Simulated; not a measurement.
V IX, 15 electrons, occupied as [Ne] 3s2 3p3.

All-electron calculation, Dirac Kohn-Sham, PBEsol, spin-unpolarised, spherical densities, finite nucleus; open shells fill j = l - 1/2 first; Fermi nuclear charge, rms radius 3.6002 fm. Program: a radial shooting solver on a logarithmic mesh with Libxc functionals.

Energy parts (eV):
part                      energy
total                 -25178.273
kinetic                25461.519
electron-nucleus      -57404.482
Hartree                 7827.459
exchange-correlation   -1062.768

Orbitals (lengths in bohr, moments of r in powers of bohr; <r^-3> diverges for s and p1/2; r(max) is where P^2 peaks):
\begin{tabular}{lrrrrrr}
orbital & occ. & eigenvalue (eV) & <r> & <r^-3> & r(max) & <r^2> \\ \hline
1s1/2 & 2 & -5534.946 & 0.06648 & - & 0.04352 & 0.005944 \\
2s1/2 & 2 & -774.3717 & 0.3069 & - & 0.2554 & 0.1113 \\
2p1/2 & 2 & -680.9044 & 0.2707 & - & 0.2061 & 0.09027 \\
2p3/2 & 4 & -673.7462 & 0.2735 & 307.2 & 0.2083 & 0.09195 \\
3s1/2 & 2 & -216.8678 & 0.8553 & - & 0.7775 & 0.8329 \\
3p1/2 & 2 & -189.6763 & 0.8668 & - & 0.7777 & 0.8668 \\
3p3/2 & 1 & -188.5103 & 0.8719 & 50.27 & 0.7827 & 0.8766 \\
\end{tabular}

The highest occupied level is 3p3/2 at -188.51 eV. For comparison, the ionisation energy in NIST's Atomic Spectra Database is 206.0 eV (semi-empirical). In exact Kohn-Sham theory the highest level is minus the ionisation energy, but local and semilocal functionals leave it too shallow, through self-interaction and a potential that decays too fast; potentials with the right tail come closer. The density falls to 0.001 e/bohr^3 at r = 2.06 bohr. Summed over all electrons, <r^2> = 5.059 bohr^2, which gives a Langevin (diamagnetic) susceptibility term of -4.01 x 10^-6 cm^3/mol.

Beside tabulated values, note that spin-unpolarised runs miss the spin-polarisation part of the exchange energy of open shells.

The calculation behind this took 0.08 s of wall time on one thread (processor not recorded).
